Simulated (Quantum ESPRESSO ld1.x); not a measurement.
Question: This ld1.x (Quantum ESPRESSO 7.5) run is given with its output. Can the result be used, and if not, why?

```
 &input
    atom='Po',
    iswitch=1,
    rel=1,
    dft='PBE',
    config='[Hg] 6p5',
    verbosity='high',
    prefix='ld1',
    max_out_wfc=37,
    file_charge='ld1.rho',
 /
```

```
     Program LD1 v.7.5 starts

     Message from routine scf:
     warning: convergence not achieved
     --------------------------- All-electron run ----------------------------

     scalar relativistic calculation

     atomic number is 84.00
     dft =PBE   lsd =0 sic =0 latt =0  beta=0.20 tr2=1.0E-14
     Exchange-correlation= PBE
                           (   1   4   3   4   0   0   0)
     mesh =2131 r(mesh) = 100.40211 a.u. xmin = -8.00 dx = 0.00800
     1 Ry =  13.60569312 eV, c = 137.03599908

     n l     nl                  e(Ry)          e(Ha)          e(eV)
     1 0     1S 1( 2.00)   -6856.228220664   -3428.114110332 -93283.7371516
     2 0     2S 1( 2.00)   -1236.992385508    -618.496192754 -16830.1387927
     2 1     2P 1( 6.00)   -1054.730739464    -527.365369732 -14350.3427685
     3 0     3S 1( 2.00)    -299.838691634    -149.919345817  -4079.5132248
     3 1     3P 1( 6.00)    -247.969372985    -123.984686492  -3373.7951927
     4 0     4S 1( 2.00)     -69.350127269     -34.675063634   -943.5565497
     4 1     4P 1( 6.00)     -52.364990243     -26.182495122   -712.4619876
     3 2     3D 1(10.00)    -196.778193801     -98.389096900  -2677.3037182
     5 0     5S 1( 2.00)     -12.133203159      -6.066601580   -165.0806388
     5 1     5P 1( 6.00)      -7.302756048      -3.651378024    -99.3590577
     4 2     4D 1(10.00)     -33.228623002     -16.614311501   -452.0984475
     6 0     6S 1( 2.00)      -0.756407551      -0.378203775    -10.2914490
     5 2     5D 1(10.00)      -1.940807636      -0.970403818    -26.4060331
     4 3     4F 1(14.00)     -12.222816637      -6.111408319   -166.2998923
     6 1     6P 1( 5.00)       0.020117574       0.010058787      0.2737135

     final scf error:  1.3E+01 reached in 201 iterations

     Etot =  -44063.366882 Ry,  -22031.683441 Ha, -599512.647759 eV

     Ekin =   50846.944017 Ry,   25423.472008 Ha,  691807.916536 eV
     Encl = -110803.933171 Ry,  -55401.966585 Ha,-1507564.311544 eV
     Eh   =   16696.013673 Ry,    8348.006837 Ha,  227160.838416 eV
     Exc  =    -802.391401 Ry,    -401.195700 Ha,  -10917.091166 eV
```

Answer: No. The cycle did not converge: in the last iteration no bound solution was found for 6p (the eigenvalue is printed as zero or positive). The species is Po- with 85 electrons. In a local or semilocal functional the extra electron of a negative ion sees its own charge, the potential lacks the -1/r tail, and the highest level tends to rise to zero. The printed total energy is meaningless.

The run behind this lasted 3.2 s of wall time on one thread (processor not recorded).
